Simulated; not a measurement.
A set of 12 reactions (substitution), with CCSD(T)/CBS values in kJ/mol:

```json
{"reaction": "`B[Te]C` + `[SH][Au]` → `C[S][Au]` + `B[TeH]`", "ΔE": "28.2"}
{"reaction": "`CCSC` + H₂S → `CSCS` + CH₄", "ΔE": "1.8"}
{"reaction": "`N#C[SiH2]CF` + CH₃SH → `CSCF` + `N#C[SiH3]`", "ΔE": "8.6"}
{"reaction": "`C=C(N)CI` + HBr → `C=C(N)CBr` + HI", "ΔE": "14.6"}
{"reaction": "`C=C1CC1C` + `SB(Cl)Cl` → `CSB(Cl)Cl` + `C=C1CC1`", "ΔE": "10.1"}
{"reaction": "`C=CBCl` + `BN[SiH3]` → `BN([SiH3])C=C` + `BCl`", "ΔE": "73.9"}
{"reaction": "`C=C(N)SBO` + H₂Te → `C=C(N)[TeH]` + `OBS`", "ΔE": "9.9"}
{"reaction": "`NC=O` + `OC[SiH2]O` → `O=CO[SiH2]CO` + NH₃", "ΔE": "5.3"}
{"reaction": "`ClC[TeH]` + HBr → `ClCBr` + H₂Te", "ΔE": "22.8"}
{"reaction": "`FCCC(F)(F)CF` + H–F → `FCC(F)(F)F` + `CCF`", "ΔE": "12.0"}
{"reaction": "`C[O][Sc]([NH2])[OH]` + `C=C(F)S` → `C=C(F)SC` + `[NH2][Sc]([OH])[OH]`", "ΔE": "-56.8"}
{"reaction": "`O[SiH2]CS` + HCl → `O[SiH2]CCl` + H₂S", "ΔE": "18.8"}
```

Isolated molecules relaxed with PBE0-D4/def2-TZVP; ΔE leaves out vibrations. CCSD(T)/CBS is the MP2 limit (def2-TZVPP, def2-QZVPP) plus CCSD(T) − MP2 in def2-TZVPP, frozen cores. This one scheme is used for every species. DFT in def2-TZVPP. B3LYP here is the variant with VWN-RPA as its local correlation; programs differ in this. Elements past krypton have def2 core potentials. For Au, Br, I, Sc, Te outer-core shells are correlated without core-valence functions, which leaves a few kJ/mol of doubt a bond. Scalar relativity is left out up to krypton. One conformer a species, not always the lowest.

Give the mean, mean absolute and largest difference (level minus CCSD(T)/CBS, kJ/mol) for: PBE-D4, r2SCAN-D4, PBE0-D4, B3LYP-D4, ωB97X-V, ωB97M-V, B2PLYP, PBE0, HF/def2-TZVPP, SCS-MP2/def2-TZVPP, CCSD/def2-TZVPP, CCSD(T)/def2-TZVPP, SCS-MP2/def2-QZVPP, CCSD/CBS(def2). (Best estimate.)

Computed: 
```
             level  mean  mean absolute  largest
            PBE-D4  -2.5            6.1    -15.2
         r2SCAN-D4  -2.6            5.8    -20.2
           PBE0-D4  -1.5            4.9    -14.2
          B3LYP-D4  -2.0            4.9    -14.7
           ωB97X-V  -2.1            4.3    -14.7
           ωB97M-V  -1.5            3.4    -12.9
            B2PLYP  -1.9            4.6    -16.8
              PBE0  -1.8            5.7    -20.3
     HF/def2-TZVPP  -2.6            9.3    -35.7
SCS-MP2/def2-TZVPP  -1.2            2.1     -7.0
   CCSD/def2-TZVPP  -0.4            3.9     -9.1
CCSD(T)/def2-TZVPP  -0.6            3.0     -6.4
SCS-MP2/def2-QZVPP  -0.8            1.1     -3.5
    CCSD/CBS(def2)   0.2            1.5     -2.7
```

The largest T1 diagnostic in the set is 0.025, for `[SH][Au]` (customary mark 0.02).

CCSD(T)/CBS is a level of theory with its own doubt, and the functionals carry their triple-zeta basis error, so these figures describe this set and don't rank the functionals.

Wall-clock times of runs on species here (2 to 14 atoms): PBE-D4/def2-TZVPP single point (45 runs), 0.2 to 8.5 s each on 2 to 4 threads, plus one NVIDIA H100 GPU for 3 of the runs; B97M-V/def2-TZVPP single point (39 runs), 0.45 to 16 s each on 2 to 4 threads, plus one NVIDIA H100 GPU for 3 of the runs; wB97M-V/def2-TZVPP single point (45 runs), 0.55 to 21 s each on 2 to 4 threads, plus one NVIDIA H100 GPU for 3 of the runs; PBE0-D4/def2-TZVP vibrational analysis (39 runs), 1.2 s to 4 min each on 2 to 4 threads, plus one NVIDIA H100 GPU for 3 of the runs. They ran on various AMD EPYC, Arm Neoverse and Intel Xeon processors (where recorded). Some hosts and some GPUs were shared, and the program was a development build.
